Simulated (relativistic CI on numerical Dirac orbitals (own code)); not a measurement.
**Cubic crystal-field splitting of Th³⁺ by operator equivalents**

Problem. Th³⁺ (5f) sits in a cubic field with the Wybourne parameters B⁴₀ = 5360 and B⁶₀ = 1250 cm⁻¹. Find the levels of its ground J multiplet, neglecting the mixing with the other J.

Working.
1. One f electron has the ground level ²F5/2 with g_J = 6/7 and the Stevens factor β = 2/315. Rank 6 cannot act within J = 5/2.
2. Stevens form: B₄ = β B⁴₀/8 = 4.2540 cm⁻¹, in H = B₄(O₄⁰ + 5O₄⁴).
3. The eigenvalues of O₄⁰ + 5O₄⁴ for J = 5/2 are −240 (Γ7 doublet) and +120 (Γ8 quartet): E(Γ7) = -1021.0, E(Γ8) = 510.5 cm⁻¹.
4. Order and energies above the lowest: Γ7 0.0, Γ8 1531.4 cm⁻¹. A Γ7 ground doublet has the isotropic |g| = 1.429.

Check. Diagonalising spin-orbit coupling (free-ion gap 3835 cm⁻¹, from a Dirac-Coulomb-Breit calculation) and field together in all 14 states gives Γ7 0.0, Γ8 1250.2 cm⁻¹, with |g| = 1.346. The other multiplet starts at 3799 cm⁻¹; the differences from the hand values come from J mixing and grow with the ratio of the field to that gap.
